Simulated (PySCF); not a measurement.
PySCF input (CCSD(T)/cc-pVDZ):

```python
from pyscf import gto, scf, mp, cc as ccmod

mol = gto.M(
    atom='''
    Si   -0.08497619   -0.52288476    0.02360404
    O    -0.03550231    1.04350028   -0.04212334
    H     1.47368503   -1.02761551    0.00653007
    ''',
    basis='cc-pvdz',
    charge=-1,
    spin=0,
    verbose=4,
)

mf = scf.RHF(mol)
mf.conv_tol = 1e-10
mf.max_cycle = 100
mf.kernel()
mp2 = mp.MP2(mf, frozen=6).run()
cc = ccmod.CCSD(mf, frozen=6)
cc.max_cycle = 100
cc.kernel()
et = cc.ccsd_t()
print(f'E(CCSD(T)) = {cc.e_tot + et:.9f}')
```

Output:

```
PySCF version 2.14.0

[INPUT] verbose = 4
[INPUT] num. atoms = 3
[INPUT] num. electrons = 24
[INPUT] charge = -1
[INPUT] spin (= nelec alpha-beta = 2S) = 0
[INPUT] symmetry False subgroup None
[INPUT] Mole.unit = angstrom
[INPUT] Symbol           X                Y                Z      unit          X                Y                Z       unit  Magmom
[INPUT]  1 Si    -0.084976190000  -0.522884760000   0.023604040000 AA   -0.160581726209  -0.988108991109   0.044605171033 Bohr   0.0
[INPUT]  2 O     -0.035502310000   1.043500280000  -0.042123340000 AA   -0.067089642689   1.971929740107  -0.079601576052 Bohr   0.0
[INPUT]  3 H      1.473685030000  -1.027615510000   0.006530070000 AA    2.784861100571  -1.941911875255   0.012340043874 Bohr   0.0

nuclear repulsion = 43.9586196187861
number of shells = 13
number of NR pGTOs = 74
number of NR cGTOs = 37
basis = cc-pvdz
ecp = {}

******** <class 'pyscf.scf.hf.RHF'> ********
method = RHF
initial guess = minao
damping factor = 0
level_shift factor = 0
DIIS = <class 'pyscf.scf.diis.CDIIS'>
diis_start_cycle = 1
diis_space = 8
diis_damp = 0
SCF conv_tol = 1e-10
SCF conv_tol_grad = None
SCF max_cycles = 100
direct_scf = True
direct_scf_tol = 1e-13
Set gradient conv threshold to 1e-05
Initial guess from minao.
init E= -364.058812127112
  HOMO = -0.181911258507098  LUMO = -0.0217505996368712  gap/eV = 4.35819
cycle= 1 E= -364.188123061492  delta_E= -0.129  |g|= 0.809  |ddm|= 1.69
  HOMO = 0.057766729573054  LUMO = 0.308996802884423  gap/eV = 6.83632
cycle= 2 E= -364.19895004621  delta_E= -0.0108  |g|= 0.837  |ddm|= 1.41
  HOMO = -0.057921175145677  LUMO = 0.288454642220832  gap/eV = 9.42537
cycle= 3 E= -364.342308598871  delta_E= -0.143  |g|= 0.041  |ddm|=  0.7
  HOMO = -0.067113180778708  LUMO = 0.29106185299906  gap/eV = 9.74644
cycle= 4 E= -364.343437337299  delta_E= -0.00113  |g|= 0.0112  |ddm|= 0.0983
  HOMO = -0.0663572062031368  LUMO = 0.291849483503194  gap/eV = 9.74730
cycle= 5 E= -364.343545914814  delta_E= -0.000109  |g|= 0.00368  |ddm|= 0.0354
  HOMO = -0.0669279235839708  LUMO = 0.291770519600269  gap/eV = 9.76068
cycle= 6 E= -364.34356277901  delta_E= -1.69e-05  |g|= 0.00152  |ddm|= 0.0145
  HOMO = -0.0668711265842536  LUMO = 0.292043317567992  gap/eV = 9.76656
cycle= 7 E= -364.34356519411  delta_E= -2.42e-06  |g|= 0.000528  |ddm|= 0.00491
  HOMO = -0.0669278992256377  LUMO = 0.292048036551614  gap/eV = 9.76823
cycle= 8 E= -364.343565465888  delta_E= -2.72e-07  |g|= 0.000116  |ddm|= 0.00162
  HOMO = -0.0669384606494972  LUMO = 0.292044344023689  gap/eV = 9.76842
cycle= 9 E= -364.343565484317  delta_E= -1.84e-08  |g|= 3.43e-05  |ddm|= 0.000475
  HOMO = -0.0669392793706161  LUMO = 0.292048174690455  gap/eV = 9.76855
cycle= 10 E= -364.343565485941  delta_E= -1.62e-09  |g|= 6.85e-06  |ddm|= 0.000173
  HOMO = -0.0669399543447651  LUMO = 0.292047940684846  gap/eV = 9.76856
cycle= 11 E= -364.343565485984  delta_E= -4.3e-11  |g|= 1.52e-06  |ddm|= 2.21e-05
  HOMO = -0.066939987839123  LUMO = 0.292048004693118  gap/eV = 9.76856
Extra cycle  E= -364.343565485986  delta_E= -2.44e-12  |g|= 7.58e-07  |ddm|= 3.4e-06
converged SCF energy = -364.343565485986

******** <class 'pyscf.mp.mp2.RMP2'> ********
nocc = 6, nmo = 31
frozen orbitals 6
E(RMP2) = -364.631060387927  E_corr = -0.287494901940176
E(SCS-RMP2) = -364.626779780852  E_corr = -0.28321429486517
E_corr(same-spin) = -0.0712841393804319
E_corr(oppo-spin) = -0.216210762559744

******** <class 'pyscf.cc.ccsd.CCSD'> ********
CC2 = 0
CCSD nocc = 6, nmo = 31
frozen orbitals 6
max_cycle = 100
direct = 0
conv_tol = 1e-07
conv_tol_normt = 1e-05
diis_space = 6
diis_start_cycle = 0
diis_start_energy_diff = 1e+09
Init t2, MP2 energy = -364.631060384569  E_corr(MP2) -0.287494898582241
Init E_corr(CCSD) = -0.287494898582553
cycle = 1  E_corr(CCSD) = -0.286494432499228  dE = 0.00100046608  norm(t1,t2) = 0.0817581
cycle = 2  E_corr(CCSD) = -0.300857661197677  dE = -0.0143632287  norm(t1,t2) = 0.0345559
cycle = 3  E_corr(CCSD) = -0.300128519998585  dE = 0.000729141199  norm(t1,t2) = 0.022742
cycle = 4  E_corr(CCSD) = -0.302657396446883  dE = -0.00252887645  norm(t1,t2) = 0.00828751
cycle = 5  E_corr(CCSD) = -0.302757173539198  dE = -9.97770923e-05  norm(t1,t2) = 0.00188062
cycle = 6  E_corr(CCSD) = -0.302590741026197  dE = 0.000166432513  norm(t1,t2) = 0.000758801
cycle = 7  E_corr(CCSD) = -0.30257459188754  dE = 1.61491387e-05  norm(t1,t2) = 0.000251245
cycle = 8  E_corr(CCSD) = -0.302591878944981  dE = -1.72870574e-05  norm(t1,t2) = 0.000119599
cycle = 9  E_corr(CCSD) = -0.302587929334932  dE = 3.94961005e-06  norm(t1,t2) = 4.45853e-05
cycle = 10  E_corr(CCSD) = -0.302588155588901  dE = -2.26253969e-07  norm(t1,t2) = 2.0449e-05
cycle = 11  E_corr(CCSD) = -0.302588255330448  dE = -9.97415474e-08  norm(t1,t2) = 6.88371e-06
CCSD converged
E(CCSD) = -364.6461537413169  E_corr = -0.3025882553304481
CCSD(T) correction = -0.0102013289997506
E(CCSD(T)) = -364.656355070
```
